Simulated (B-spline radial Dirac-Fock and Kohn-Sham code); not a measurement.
**No 6p1/2: cross section and angular parameters**

System: neutral nobelium in the configuration [Rn] 5f14 7s2; threshold 43.26 eV (orbital energy of the model). The computed values come from an atomic code on a B-spline grid: Dirac-Hartree-Slater photoionisation with a Latter tail; cross sections with all multipoles, angular parameters from the dipole term and its interference with E2.

For linearly polarised light dσ/dΩ = σ/(4π) [1 + β P₂(cos θ) + (δ + γ cos²θ) sin θ cos φ], with θ from the polarisation vector and φ the angle between the beam and the projection of the electron momentum on the plane normal to the polarisation.

```
hν (eV)  σ (kb)      β       γ       δ
   55.8    4150  1.750  -0.005  -0.002
     60    3290  1.805   0.008  -0.001
   84.5    1150  1.851   0.139  -0.003
    100     687  1.801   0.212  -0.004
    115     454  1.730   0.265  -0.004
    172     138  1.389   0.342   0.001
    190       ?      ?       ?       ?
    200    89.0  1.212   0.332   0.006
    219    68.4  1.092   0.313   0.010
    242    51.4  0.950   0.282   0.016
    310    25.8  0.572   0.173   0.031
    420    11.8  0.153   0.043   0.049
    422    11.7  0.148   0.042   0.049
    448    10.2  0.091   0.032   0.052
    469    9.17  0.055   0.029   0.053
    872    3.17  0.375   0.446   0.023
 1486.9    1.72  1.083   0.791  -0.015
   1770    1.42  1.256   0.789  -0.021
 2984.4   0.755  1.581   0.517  -0.026
   3030   0.741  1.587   0.506  -0.026
   3600   0.591  1.644   0.376  -0.024
   5550   0.319  1.717   0.098  -0.020
   6560   0.246  1.725   0.037  -0.019
   7770   0.187  1.725   0.016  -0.018
   8010   0.177  1.724   0.016  -0.018
 8047.8   0.176  1.724   0.016  -0.018
   8700   0.154  1.721   0.026  -0.017
 9251.7   0.139  1.718   0.040  -0.017
  11400  0.0959  1.701   0.134  -0.016
  12000  0.0873  1.696   0.168  -0.015
```

Question: Give the values at 190 eV.

Answer: σ = 103 kb, β = 1.275, γ = 0.339, δ = 0.004.
